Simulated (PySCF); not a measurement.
**CH8O4Si3Zn**

CH8O4Si3Zn is a molecule, neutral, singlet. The structure, one conformer, was relaxed in the gas phase by PBE0-D3(BJ)/def2-SVP. No frequency run checks that it is a minimum.

SMILES: [CH3][Zn][O][SiH]1O[SiH2]O[SiH2]O1

```
atom   x (Å)   y (Å)   z (Å)
  O1  -1.100   2.051  -0.643
 Si2  -2.091   1.212  -1.673
  O3  -1.245  -0.118  -2.210
 Si4   0.268  -0.692  -1.837
  O5   0.878   0.257  -0.614
 Si6   0.392   1.747   0.024
  O7   0.370   1.526   1.625
 Zn8   0.761  -0.162   2.165
  C9   1.160  -1.919   2.841
 H10  -3.306   0.754  -0.950
 H11  -2.445   2.070  -2.833
 H12   1.140  -0.617  -3.038
 H13   0.163  -2.089  -1.337
 H14   1.320   2.811  -0.411
 H15   2.161  -1.949   3.298
 H16   1.139  -2.650   2.018
 H17   0.426  -2.233   3.597
```

Shieldings: GIAO PBE0/pcSseg-1. Shifts are against computed references at the same level: C TMS (σ 184.4 ppm), H TMS (σ 31.27 ppm), Si TMS (σ 352.0 ppm). Core levels by delta-SCF with SCAN, pcX-2 on the ionised atom and pcseg-1 elsewhere, spin-free X2C (2p3/2 is the spin-free 2p value less a third of a first-order spin-orbit splitting); from the vacuum level, for chosen atoms.

Give the NMR and core-level values of the distinct atoms.


| atoms | bonded to | σ (ppm) | δ (ppm) | core level (eV) |
| --- | --- | --- | --- | --- |
| O1 | 2 Si | 223.6 | - | 1s 537.85 |
| Si2 | 2 O + 2 H | 386.1 | -34.1 | 2p3/2 108.09 |
| O3 | 2 Si | 250.7 | - | - |
| Si4 | 2 O + 2 H | 386.4 | -34.4 | - |
| O5 | 2 Si | 215.5 | - | 1s 537.90 |
| Si6 | 3 O + 1 H | 412.1 | -60.1 | 2p3/2 107.94 |
| O7 | 1 Si + 1 Zn | 216.6 | - | 1s 536.83 |
| Zn8 | 1 C + 1 O | 1676.8 | - | - |
| C9 | 1 Zn + 3 H | 203.2 | -18.8 | - |
| H10 | 1 Si | 26.04 | 5.22 | - |
| H11 | 1 Si | 26.10 | 5.17 | - |
| H12 | 1 Si | 26.07 | 5.19 | - |
| H13 | 1 Si | 26.17 | 5.10 | - |
| H14 | 1 Si | 26.54 | 4.72 | - |
| H15 H16 H17 | 1 C | 31.39 | -0.12 | - |

Values are those of this one static structure, with the three H of a rotating XH3 group averaged; atoms that internal rotation interchanges would show their mean in an NMR spectrum.

By CAM-B3LYP/def2-SVPD (TDDFT singlets, Tamm-Dancoff triplets, ionisation by delta-SCF), where does absorption start, and what does vertical ionisation take?

The lowest singlet lies at 7.22 eV (f 0.237), the lowest triplet at 6.23 eV; vertical ionisation takes 10.52 eV.

Cost: 3 timed runs behind this (inputs of 17 atoms) needed 61 s to 9.8 min of wall time each, on one thread of Arm Neoverse V1. Of these: PBE0/pcSseg-1 NMR shielding, 61 s; TDDFT CAM-B3LYP/def2-SVPD, 9.8 min. Each time covers all that its run computed. The hosts were shared, so the times are rough.
